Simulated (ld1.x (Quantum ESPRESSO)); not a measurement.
## gold (Au): what ld1.x (Quantum ESPRESSO) 7.5 does with a changed input

Command:

```bash
ld1.x < Au.in > Au.out
```

Input:

```
&input
   title='Au', zed=79., rel=1, dft='WC', iswitch=3,
   config='[Xe] 4f14 5d10 6s1 6p0',
   nld=3, rlderiv=2.15, eminld=-3.0, emaxld=5.0, deld=0.02
 /
 &inputp
   pseudotype=2, tm=.false., lloc=-2, rcloc=1.10,
   nlcc=.true., new_core_ps=.true., rcore=1.10,
   file_pseudopw='Au.UPF', file_wfcaegen='ae.wfc', file_wfcncgen='nc.wfc', file_beta='beta', file_chi='chi'
 /
3
6S  1  0   1.00   0.00  1.80  1.80  0.0
6P  2  1   0.00   0.00  1.30  1.30  0.0
5D  3  2  10.00   0.00  1.95  1.95  0.0
 &test
   configts(1)='5d10 6s1 6p0'
 /
```

This is an input that runs to its end, with one change: tm switched. The unchanged file is no sound one. Note: ghost states, extra bound levels that the all-electron valence spectrum of the same l lacks: s at -114.6 eV, p at -109.3 eV, p at -4.1 eV. A true bound ghost makes a file unfit for plane-wave use. The 6p radius (1.30 bohr) lies inside the outermost node of the all-electron wave (1.32 bohr), which a nodeless pseudo-wave cannot match soundly.

Task: How does the run end?

Result: The program stops during the generation: "compute_chi: n is too large".

```
     s(3S/3S) =  1.000000  <r> =   0.1838  <r2> =    0.0387  r(max) =   0.1704
     s(3P/3P) =  1.000000  <r> =   0.1851  <r2> =    0.0397  r(max) =   0.1683
     s(4S/4S) =  1.000000  <r> =   0.4070  <r2> =    0.1870  r(max) =   0.3841
     s(4P/4P) =  1.000000  <r> =   0.4336  <r2> =    0.2137  r(max) =   0.4038
     s(3D/3D) =  1.000000  <r> =   0.1677  <r2> =    0.0329  r(max) =   0.1378
     s(5S/5S) =  1.000000  <r> =   0.9265  <r2> =    0.9635  r(max) =   0.8441
     s(5P/5P) =  1.000000  <r> =   1.0727  <r2> =    1.3033  r(max) =   0.9565
     s(4D/4D) =  1.000000  <r> =   0.4584  <r2> =    0.2428  r(max) =   0.4088
     s(4F/4F) =  1.000000  <r> =   0.4987  <r2> =    0.3016  r(max) =   0.3746
     s(5D/5D) =  1.000000  <r> =   1.6194  <r2> =    3.1808  r(max) =   1.2129
     s(6S/6S) =  1.000000  <r> =   2.8379  <r2> =    9.3028  r(max) =   2.3234
     s(6P/6P) =  1.000000  <r> =   5.1194  <r2> =   32.2854  r(max) =   3.5539

     ------------------------ End of All-electron run ------------------------

     --------------------- Generating NC pseudopotential ---------------------

      Generating local potential from pseudized AE potential:
      Matching radius rcloc =   1.1000
      Enforcing V''(0)=0 (lloc=-2)

      Local pseudo, rcloc= 1.111 Estimated cut-off energy=    25.65 Ry

      Computing core charge for nlcc:

       r > 1.11 : true rho core
      Core charge pseudized with two Bessel functions
      Integrated core pseudo-charge :  18.15
     Message from routine compute phi:
     negative determinant

      ld=   0.731576 f2ae  1.126707 faenor  0.131619
           0        1280        1279   100.03820345014880

 %%%%%%%%%%%%%%%%%%%%%%%%%%%%%%%%%%%%%%%%%%%%%%%%%%%%%%%%%%%%%%%%%%%%%%%%%%%%%%
     Error in routine compute_chi (1):
     n is too large
 %%%%%%%%%%%%%%%%%%%%%%%%%%%%%%%%%%%%%%%%%%%%%%%%%%%%%%%%%%%%%%%%%%%%%%%%%%%%%%

     stopping ...
```

Run times: of two timed runs behind this (1 unconverged or failed), the shorter lasted 0.23 s of wall time and the longer 3.4 s, on one thread (processor not recorded).
